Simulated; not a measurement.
Neutral ytterbium, 70 electrons, occupied as [Xe] 4f14 6s2. Method: Dirac Kohn-Sham, PBEsol, spin-unpolarised, spherical densities, finite nucleus; Fermi nuclear charge, rms radius 5.3108 fm; computed with a radial shooting solver on a logarithmic mesh with Libxc functionals.

Unscreened Slater integrals over Kohn-Sham orbitals (hartree). Large and small components are both included. Empty in this configuration: 6p1/2.

integral             value
F0(4f7/2,4f7/2)     1.1956
F2(4f7/2,4f7/2)    0.54879
F4(4f7/2,4f7/2)    0.34093
F6(4f7/2,4f7/2)    0.24437
F0(4f7/2,4f5/2)     1.2111
F2(4f7/2,4f5/2)    0.55717
F4(4f7/2,4f5/2)    0.34635
G2(4f7/2,4f5/2)    0.55554
G4(4f7/2,4f5/2)    0.34538
G6(4f7/2,4f5/2)    0.24763
F0(4f7/2,6s1/2)    0.30326
G3(4f7/2,6s1/2)  0.0098600
F0(4f7/2,5p3/2)    0.72963
F2(4f7/2,5p3/2)    0.24004
G2(4f7/2,5p3/2)    0.12899
G4(4f7/2,5p3/2)   0.097267
F0(4f7/2,6p1/2)    0.22172
G4(4f7/2,6p1/2)  0.0042060
F0(4f5/2,4f5/2)     1.2270
F2(4f5/2,4f5/2)    0.56592
F4(4f5/2,4f5/2)    0.35202
F0(4f5/2,6s1/2)    0.30374
G3(4f5/2,6s1/2)  0.0092042
F0(4f5/2,5p3/2)    0.73399
F2(4f5/2,5p3/2)    0.23779
G2(4f5/2,5p3/2)    0.12461
G4(4f5/2,5p3/2)   0.094559
F0(4f5/2,6p1/2)    0.22193
G2(4f5/2,6p1/2)  0.0045621
F0(6s1/2,6s1/2)    0.23117
F0(6s1/2,5p3/2)    0.29180
G1(6s1/2,5p3/2)   0.021933
F0(6s1/2,6p1/2)    0.19026
G1(6s1/2,6p1/2)    0.11395
F0(5p3/2,5p3/2)    0.60630
F2(5p3/2,5p3/2)    0.32342
F0(5p3/2,6p1/2)    0.21643
G2(5p3/2,6p1/2)  0.0078913
F0(6p1/2,6p1/2)    0.16648

Timing: the run behind this needed 0.36 s (wall time) on one thread (processor not recorded).
